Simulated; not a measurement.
# Reading a saddle point

A first-order saddle point of C3H10AlCl, singlet, PBE0-D4/def2-TZVP, with one imaginary mode of 349i cm⁻¹:

```
15
angstrom
Al 0.0062 -0.2096 -0.0646
Cl 2.0898 0.6123 -1.3106
C 0.7115 -1.4606 1.2567
C -1.2440 -0.6771 -1.4883
H 1.2330 1.3293 -0.4944
C -0.0985 1.7214 0.5586
H 1.1192 -2.3588 0.7841
H -0.0782 -1.7917 1.9407
H 1.5039 -1.0170 1.8656
H -0.9545 -1.6028 -1.9933
H -2.2509 -0.8350 -1.0868
H -1.3171 0.1066 -2.2465
H -0.3991 2.4966 -0.1512
H -0.9812 1.5563 1.1970
H 0.6601 2.1302 1.2328
```

Basis: def2-TZVPP and def2-QZVPP; cores frozen in the correlated methods. Extrapolation: Hartree–Fock as exp(−7.88 √X), correlation as X^−2.97.

Q: Which contacts change along the imaginary mode, and what lies on either side? (Judge from chemistry; the calculation decides.)

A: By the calculation: The step is C₂H₆AlCl ([CH3][Al]([CH3])[Cl]) + CH₄ → C₃H₉Al ([CH3][Al]([CH3])[CH3]) + HCl, with the molecules in contact on both sides. Shortening one way: Al1–C6, Cl2–H5; lengthening the same way: Al1–Cl2, H5–C6.
```tsv
pair	one side (Å)	saddle (Å)	other side (Å)
Al1–C6	3.04	2.03	1.97
Cl2–H5	2.91	1.38	1.28
Al1–Cl2	2.12	2.56	2.74
H5–C6	1.09	1.74	2.79
```

Q: Which side is lower, and how far does the saddle lie above each? (An estimate is asked for; the value comes from the calculation.)

A: The calculation gives: The side with Al1–Cl2, H5–C6 short is lower by 173.6 kJ/mol; the saddle lies 197.8 kJ/mol above it and 24.3 kJ/mol above the other (CCSD(T) at an estimated basis limit (MP2 extrapolated from triple and quadruple zeta, plus CCSD(T) − MP2 in triple zeta); electronic energies).

The T1 diagnostic stays at or below 0.010. The start structure is not quite a true minimum (one mode of 47i cm⁻¹).

Labels in which every atom is bracketed show which atoms are joined, not bond orders.

For scale, one of the runs: CCSD(T)/def2-TZVPP, 317 basis functions, launched by `dft run in.yaml --threads 8 --pin off --events-out ev --progress --plain --max-ram 19148MiB`. The run took 2.3 min on 8 CPU threads of an AMD EPYC 7B13 (shared host), with 12 GiB of host memory at its peak.
